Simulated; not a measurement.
Total energies of `[SiH3]CO[SiH3]`.

```xyz
12

Si   -0.2756   -0.9677    1.8814
C     0.3988    0.1035    0.4784
O    -0.4360   -0.0531   -0.6600
Si   -0.1210    0.7467   -2.0639
H    -1.6568   -0.5431    2.2235
H     0.6015   -0.8011    3.0726
H    -0.2823   -2.3947    1.4704
H     0.4338    1.1548    0.7977
H     1.4330   -0.1915    0.2504
H    -0.1396    2.2198   -1.8424
H    -1.1792    0.3513   -3.0208
H     1.2234    0.3751   -2.5872
```

Charge 0, multiplicity 1. The structure was optimised at the PBE0-D4/def2-TZVP level. It is one conformer, not always the lowest. Basis def2-TZVPP.

RPA on PBE orbitals: Hartree–Fock energy of these orbitals -695.28476 Eh, correlation -1.18175 Eh (frozen core).

```tsv
functional	energy without D4 (Eh)	D4 term (kJ/mol)
PBE	-696.74805	-22.6
revPBE	-697.03609	-69.8
r2SCAN	-697.08214	-5.7
B97M-V	-697.03055	–
B3LYP	-697.25660	-36.4
BHLYP	-697.14358	-27.4
LC-ωPBE	-696.95574	–
ωB97X-V	-697.07672	–
ωB97M-V	-697.09816	–
B2PLYP	-696.87007	–
```

**Question.** Give the same for LDA (SPW92), BLYP, PBE0, r2SCANh, r2SCAN0, HSE06 (plane-wave form), CAM-B3LYP, PBE-QIDH. (Best estimate.)

**Answer.** The program gave:
```
             functional  energy without D4 (Eh)  D4 term (kJ/mol)
            LDA (SPW92)              -693.91007                 –
                   BLYP              -697.14977             -49.9
                   PBE0              -696.81965             -19.2
                r2SCANh              -697.07358              -6.1
                r2SCAN0              -697.06180              -6.7
HSE06 (plane-wave form)              -696.79982             -17.9
              CAM-B3LYP              -697.16920             -19.5
               PBE-QIDH              -696.63784                 –
```

B3LYP takes the VWN-RPA correlation (the form of Gaussian; ORCA's B3LYP/G). HSE06 is the plane-wave form, built on full-range PBE exchange. The double hybrids freeze the cores in their second-order part.

LC-ωPBE has ω = 0.4 bohr⁻¹.

Wall-clock times of runs on this molecule (12 atoms): LC-wPBE/def2-TZVPP single point, 2.3 s; PBE0-D4/def2-TZVPP single point, 2.5 s; wB97X-V/def2-TZVPP single point, 7 s; wB97M-V/def2-TZVPP single point, 10 s; PBE0-D4/def2-TZVP relaxation, 16 s; PBE0-D4/def2-TZVP vibrational analysis, 1.8 min. They ran on 4 threads of Arm Neoverse V2. The hosts were shared, so the times are rough. The program was a development build.
